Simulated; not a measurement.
A set of 12 reactions (substitution), with CCSD(T)/CBS values in kJ/mol:

| reaction | ΔE |
| --- | --- |
| `C[O][Ge]([CH3])([OH])[OH]` + `[OH][Al]([F])[O][SiH3]` → `C[O][Al]([F])[O][SiH3]` + `C[O][GeH]([OH])[OH]` | 111.9 |
| `CC(C)CCS` + H–F → `CC(C)CF` + CH₃SH | 47.7 |
| `C[Se][Ti]([OH])([F])[F]` + `O[Si](O)(F)F` → `CO[Si](O)(F)F` + `[OH][Ti]([F])([F])[SeH]` | 52.4 |
| `BN(C(C)C)C(C)C` + `[OH][Ge][OH]` → `CC(C)[O][Ge][OH]` + `BNC(C)C` | 4.5 |
| `C=CBC[SiH3]` + `CCO` → `C=COCC` + `BC[SiH3]` | 63.7 |
| `CB(Cl)CF` + `F[SiH2]N[SiH2]Cl` → `CN([SiH2]F)[SiH2]Cl` + `FCBCl` | 99.2 |
| `FC([SiH3])[SiH2][SiH3]` + CH₃SH → `CSC(F)[SiH3]` + `[SiH3][SiH3]` | 11.7 |
| `[CH3][Zn][CH2][AlH2]` + HCl → `[CH3][Zn][CH2]Cl` + `[AlH3]` | 99.9 |
| `CC(C)=CC(C)(C)C` + `[OH][Ge][Cl]` → `CC(C)(C)[O][Ge][Cl]` + `C=C(C)C` | 17.2 |
| `[CH3][InH][CH2]Br` + H–F → `[CH3][InH][CH2]F` + HBr | 72.0 |
| `CSBO[SiH3]` + `[SH][Ge][Cl]` → `C[S][Ge][Cl]` + `[SiH3]OBS` | 0.0 |
| `C=CC(F)F` + HBr → `FC(F)Br` + `C=C` | 41.5 |

Gas-phase electronic energies from the program, PBE0-D4/def2-TZVP geometries. CCSD(T)/CBS is the MP2 limit (def2-TZVPP, def2-QZVPP) plus CCSD(T) − MP2 in def2-TZVPP, frozen cores. This one scheme is used for every species. Functionals use def2-TZVPP. def2 core potentials past Kr. For Br, Ge, In, Se, Ti outer-core shells are correlated without core-valence functions, which leaves a few kJ/mol of doubt a bond. Scalar relativity is left out up to krypton. Each species was taken in one conformer, which may not be the lowest. Close contacts that the SMILES don't draw, and that count in the energies: Br···In 3.07 Å in `[CH3][InH][CH2]Br`.

Give the mean, mean absolute and largest difference (level minus CCSD(T)/CBS, kJ/mol) for: PBE-D4, r2SCAN-D4, PBE0-D4, ωB97M-V, B2PLYP, r2SCAN, PBE0, HF/def2-TZVPP, MP2/def2-TZVPP, CCSD/def2-TZVPP, HF/def2-QZVPP, SCS-MP2/def2-QZVPP, MP2/CBS(def2), CCSD/CBS(def2). (Best estimate.)

The program gave:
| level | mean | mean absolute | largest |
| --- | --- | --- | --- |
| PBE-D4 | -6.7 | 6.7 | -19.7 |
| r2SCAN-D4 | -6.2 | 7.4 | -18.7 |
| PBE0-D4 | -4.3 | 4.4 | -15.8 |
| ωB97M-V | -4.6 | 5.4 | -19.1 |
| B2PLYP | -7.1 | 7.3 | -19.1 |
| r2SCAN | -7.1 | 8.4 | -20.1 |
| PBE0 | -6.5 | 7.3 | -19.9 |
| HF/def2-TZVPP | -14.3 | 16.5 | -40.2 |
| MP2/def2-TZVPP | 3.4 | 4.2 | 8.6 |
| CCSD/def2-TZVPP | -2.5 | 3.8 | -12.0 |
| HF/def2-QZVPP | -14.5 | 16.7 | -40.2 |
| SCS-MP2/def2-QZVPP | -0.9 | 1.6 | -3.1 |
| MP2/CBS(def2) | 5.0 | 5.9 | 13.6 |
| CCSD/CBS(def2) | -1.0 | 2.1 | -4.3 |

The largest T1 diagnostic in the set is 0.023, for `[OH][Ti]([F])([F])[SeH]` (customary mark 0.02).

CCSD(T)/CBS is a level of theory with its own doubt, and the functionals carry their triple-zeta basis error, so these figures describe this set and don't rank the functionals.

Wall times of runs on species here (2 to 24 atoms): PBE-D4/def2-TZVPP single point (45 runs), 0.2 to 13 s each on 2 to 5 threads, plus one NVIDIA H100 GPU for 10 of the runs; CCSD(T)/def2-QZVPP single point (8 runs), 0.75 to 16 s each on 2 to 4 threads, plus one NVIDIA H100 GPU for 3 of the runs; MP2/def2-QZVPP single point (35 runs), 3.4 to 38 s each on 2 to 5 threads, plus one NVIDIA H100 GPU for 11 of the runs; PBE0-D4/def2-TZVP vibrational analysis (30 runs), 1.2 s to 3.4 min each on 2 to 4 threads, plus one NVIDIA H100 GPU for 2 of the runs. They ran on various AMD EPYC, Arm Neoverse and Intel Xeon processors (where recorded). Some hosts and some GPUs were shared with other jobs. The program was a development build.
